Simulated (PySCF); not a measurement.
Isomers of C5H8O2S2Si, mass 191.973 u with the commonest isotopes. Method: PBE0/pcSseg-1 in PySCF (dipole) on a GFN2-xTB geometry, gas phase. One conformer each, none proved a minimum here; rigid rotors.

Question: Order these by dipole moment, largest first.
A. `[CH3:1][S:2][C:3](=[C:4]=[S:5])[CH2:6][SiH2:7][C:8](=[O:9])[OH:10]` with C1–S2–C3–C4 -55°, S2–C3–C6–Si7 -69°, C3–C6–Si7–C8 -49°, C6–Si7–C8–O9 89°, Si7–C8–O10–H 177°
B. `[CH3:1][SiH2:2][S:3][C:4](=[C:5]=[S:6])[CH2:7][C:8](=[O:9])[OH:10]` with C1–Si2–S3–C4 -42°, Si2–S3–C4–C5 87°, S3–C4–C7–C8 83°, C4–C7–C8–O9 -9°, C7–C8–O10–H 179°
C. `[CH3:1][S:2][C:3](=[C:4]=[S:5])[CH2:6][C:7](=[O:8])[SiH2:9][OH:10]` with C1–S2–C3–C4 77°, S2–C3–C6–C7 85°, C3–C6–C7–O8 -1°, C6–C7–Si9–O10 2°, C7–Si9–O10–H 180°

Answer: C (3.97 D), B (2.80 D), A (1.92 D).

Question: Order these by out-of-plane moment Σ m c² = (Ia + Ib − Ic)/2, smallest first.
A. `[CH3:1][S:2][C:3](=[C:4]=[S:5])[CH2:6][C:7](=[O:8])[SiH2:9][OH:10]` with C1–S2–C3–C4 77°, S2–C3–C6–C7 85°, C3–C6–C7–O8 -1°, C6–C7–Si9–O10 2°, C7–Si9–O10–H 180°
B. `[CH3:1][S:2][C:3](=[C:4]=[S:5])[CH2:6][SiH2:7][C:8](=[O:9])[OH:10]` with C1–S2–C3–C4 -55°, S2–C3–C6–Si7 -69°, C3–C6–Si7–C8 -49°, C6–Si7–C8–O9 89°, Si7–C8–O10–H 177°
C. `[CH3:1][SiH2:2][S:3][C:4](=[C:5]=[S:6])[CH2:7][C:8](=[O:9])[OH:10]` with C1–Si2–S3–C4 -42°, Si2–S3–C4–C5 87°, S3–C4–C7–C8 83°, C4–C7–C8–O9 -9°, C7–C8–O10–H 179°

Answer: A (122.24 u·Å²), C (166.03 u·Å²), B (182.14 u·Å²).

Question: Order these by rotational constant A, smallest first.
A. `[CH3:1][S:2][C:3](=[C:4]=[S:5])[CH2:6][SiH2:7][C:8](=[O:9])[OH:10]` with C1–S2–C3–C4 -55°, S2–C3–C6–Si7 -69°, C3–C6–Si7–C8 -49°, C6–Si7–C8–O9 89°, Si7–C8–O10–H 177°
B. `[CH3:1][SiH2:2][S:3][C:4](=[C:5]=[S:6])[CH2:7][C:8](=[O:9])[OH:10]` with C1–Si2–S3–C4 -42°, Si2–S3–C4–C5 87°, S3–C4–C7–C8 83°, C4–C7–C8–O9 -9°, C7–C8–O10–H 179°
C. `[CH3:1][S:2][C:3](=[C:4]=[S:5])[CH2:6][C:7](=[O:8])[SiH2:9][OH:10]` with C1–S2–C3–C4 77°, S2–C3–C6–C7 85°, C3–C6–C7–O8 -1°, C6–C7–Si9–O10 2°, C7–Si9–O10–H 180°

Answer: B (870.0 MHz), A (950.0 MHz), C (1232 MHz).

```csv
SMILES,point group,Ia (u·Å²),Ib (u·Å²),Ic (u·Å²),κ,μa (D),μb (D),μc (D)
C[SiH2]SC(=C=S)CC(=O)O,C1,580.86,735.11,983.91,-0.02,2.38,0.80,1.23
CSC(=C=S)CC(=O)[SiH2]O,C1,410.15,1174.79,1340.45,-0.88,3.89,0.33,0.75
CSC(=C=S)C[SiH2]C(=O)O,C1,531.96,797.11,964.79,-0.48,1.83,0.33,0.50
```

Run times: 3 timed runs behind this (PBE0/pcSseg-1 NMR shielding; inputs of 18 atoms) needed 59 to 77 s of wall time each, on one thread of Arm Neoverse V1 or Arm Neoverse V2. The hosts were shared with other jobs, which can slow a run.
